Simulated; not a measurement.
Reaction (cleavage of the B–Sn bond): `[BH2][SnH2][CH2]Cl` + ethanol → `BOCC` + `Cl[CH2][SnH3]`

Computed with an electronic-structure code on PBE0-D4/def2-TZVP structures; ΔE is electronic, products minus reactants. CCSD(T)/CBS adds triple-zeta CCSD(T) − MP2 to the extrapolated MP2 energy (def2 sets, frozen cores). Functionals use def2-TZVPP. def2 core potentials past Kr. For Sn outer-core shells are correlated without core-valence functions, which leaves a few kJ/mol of doubt a bond. One conformer a species, not always the lowest. Close contacts that the SMILES don't draw, and that count in the energies: Cl···B 2.10 Å in `[BH2][SnH2][CH2]Cl`.

| level | ΔE (kcal/mol) |
| --- | --- |
| r2SCAN | -35.6 |
| MP2/CBS(def2) | -33.9 |

Q: What does CCSD(T)/CBS give? (An estimate is asked.)

A: Computed: -35.2 kcal/mol. The listed levels differ from it by -0.4, 1.3 kcal/mol.

Largest T1 diagnostic among the species: 0.013.

At CCSD(T), def2-SVP lies −8.0 kcal/mol from the extrapolated value and def2-TZVPP −1.8 kcal/mol. From BLYP to BHLYP (50 % exact exchange), in def2-TZVPP and without D4, ΔE moves by −2.8 kcal/mol. In def2-TZVPP, CCSD(T) changes the Hartree–Fock value by +12.0 kcal/mol (the triples alone add +1.7 kcal/mol) and MP2 changes it by +13.3 kcal/mol.

CCSD(T)/CBS has its own doubt, a few kJ/mol and more with outer-core shells, so smaller differences from it don't rank the levels.

Wall times of runs on species here (8 to 11 atoms): PBE0-D4/def2-TZVPP single point (4 runs), 1.7 to 3 s each; CCSD(T)/def2-SVP single point (4 runs), 2 to 5.5 s each; CCSD(T)/def2-TZVPP single point (4 runs), 30 s to 2.6 min each; PBE0-D4/def2-TZVP vibrational analysis (4 runs), 63 s to 2.2 min each. They ran on 2 to 4 threads of Arm Neoverse V1 or Arm Neoverse V2 (where recorded). Some hosts were shared with other jobs. The program was a development build.
